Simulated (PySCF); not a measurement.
Intended: C$_{2}$H$_{3}$O$_{2}$ (SMILES [CH2-]C(=O)O), charge -1, singlet, geometry from GFN2-xTB (in this run its highest filled SCF level lies above zero, so its values depend strongly on the basis, on diffuse functions most of all), PySCF with CASSCF(8,9)/STO-3G.

PySCF was given this input:
```python
from pyscf import gto, scf, mcscf
import numpy

mol = gto.M(
    atom='''
C     0.115006    0.052011   -0.053020
O     0.262587    1.216662   -0.495616
O    -1.208255   -0.243273    0.453609
H    -1.686173    0.584178    0.317914
C     0.980943   -0.979983    0.033437
H     0.680039   -1.927420    0.448958
H     1.995774   -0.876036   -0.313310
''',
    basis='sto-3g',
    charge=-1,
    spin=0,
    verbose=3,
)

mf = scf.RHF(mol)
mf.kernel()
mc = mcscf.CASSCF(mf, 9, 9)
mc.fix_spin_(ss=0.0)
mc.kernel()
occ = numpy.linalg.eigvalsh(mc.fcisolver.make_rdm1(mc.ci, mc.ncas, mc.nelecas))[::-1]
ss = mc.fcisolver.spin_square(mc.ci, mc.ncas, mc.nelecas)[0]
print('natural occupations', occ.round(4), ' <S^2>', round(ss, 4))
```

It wrote (shortened):

```
converged SCF energy = -224.015165121256
Traceback (most recent call last):
  File "input.py", line 24, in <module>
  File "site-packages/pyscf/mcscf/mc1step.py", line 870, in kernel
  File "site-packages/pyscf/mcscf/casci.py", line 875, in check_sanity
  File "site-packages/pyscf/mcscf/casci.py", line 825, in ncore
AssertionError
```

Task: Diagnose this run.

Result: The active electrons leave an odd number for the core. The run stops with an error: `AssertionError`. Mend: 8 active electrons.
```diff
 mf.kernel()
-mc = mcscf.CASSCF(mf, 9, 9)
+mc = mcscf.CASSCF(mf, 9, 8)
 mc.fix_spin_(ss=0.0)
```
The mended run converges to -224.11485 Eh.
